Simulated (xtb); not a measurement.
xtb input:

```bash
xtb mol.xyz --gfn 1 --sp --chrg 0 --uhf 0
```
mol.xyz:
```
2

Hg    -0.00000000    -0.00000000    -1.87332638
Hg     0.00000000     0.00000000     1.87332638
```

Predict the final energy.

-1.83937 Eh (GFN1-xTB).
